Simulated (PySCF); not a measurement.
**Nuclear quadrupole coupling in 2-phenyl-furan**

2-phenyl-furan, C₁₀H₈O.
Z-matrix (Å and degrees, GFN2-xTB geometry), rows numbered from 1:
```
C 
C   1  1.3854
C   2  1.3810  1  120.26
C   3  1.3961  2  120.47  1     0.06
C   4  1.4501  3  120.14  2   179.98
C   5  1.3738  4  131.59  3  -179.92
C   6  1.4118  5  106.49  4   179.97
C   7  1.3612  6  105.87  5     0.01
O   8  1.3401  7  110.80  6    -0.01
C   4  1.3960  3  118.86  2    -0.04
C  10  1.3812  4  120.35  3     0.00
H   1  1.0801  2  120.19  3   179.98
H   2  1.0803  1  119.97  3  -179.96
H   3  1.0795  2  120.42  1  -179.96
H   6  1.0704  5  127.16  4    -0.06
H   7  1.0710  6  127.09  5  -179.95
H   8  1.0721  7  132.05  6   179.97
H  10  1.0789  4  119.75  3   179.98
H  11  1.0804  1  119.88  2   179.95
```

Field gradients from the PBE0/pcSseg-1 density (PySCF, non-relativistic), principal values in atomic units, ordered |Vxx| ≤ |Vyy| ≤ |Vzz|:

```csv
atom,Vxx,Vyy,Vzz
O9,-0.6909,-0.7553,1.4462
```

Find the asymmetry η = (Vxx − Vyy)/Vzz and the couplings χ = eQV/h (234.96 MHz × Q in barn × V in au), with Q(17O) = −0.0256 b.

| atom | environment | nucleus | η | χzz (MHz) | χxx (MHz) | χyy (MHz) |
| --- | --- | --- | --- | --- | --- | --- |
| O9 | furan-type oxygen | 17O | 0.04 | -8.70 | 4.16 | 4.54 |

The gradient is axial or nearly so (η below 0.05) at O9. The tensor is traceless: Vxx + Vyy + Vzz = 0.

What is Vzz at O9 in SI units (1 au = 9.71736 × 10²¹ V/m²)?

1.4462 au = 14.053 × 10²¹ V/m².

And the gradient at the other heavy atoms, for which no coupling is worked out here?

| atom | environment | Vzz (au) | η |
| --- | --- | --- | --- |
| C1 | aromatic CH carbon | 0.314 | 0.18 |
| C2 | aromatic CH carbon | 0.332 | 0.18 |
| C3 | aromatic CH carbon | 0.309 | 0.15 |
| C4 | substituted aromatic carbon | 0.278 | 0.57 |
| C5 | substituted aromatic carbon | -0.318 | 0.96 |
| C6 | aromatic CH carbon | 0.187 | 0.13 |
| C7 | aromatic CH carbon | 0.209 | 0.19 |
| C8 | aromatic CH next to a ring oxygen | -0.330 | 0.86 |
| C10 | aromatic CH carbon | 0.287 | 0.22 |
| C11 | aromatic CH carbon | 0.327 | 0.18 |

Were the hydrogens deuterons (Q(2H) = 0.00286 b), χzz would run from 218 kHz (H14) to 236 kHz (H15).

One conformer (not necessarily the lowest) at the GFN2-xTB geometry, without solvent, vibrations or thermal averaging. GFN2-xTB bond lengths can be off by several hundredths of an ångström, more for odd bonds, and the gradients follow them. With so small a basis the couplings can be 20 % off.

Run time: the PBE0/pcSseg-1 NMR shielding run behind this (19 atoms in its input) took 46 s of wall time on one thread (processor not recorded).
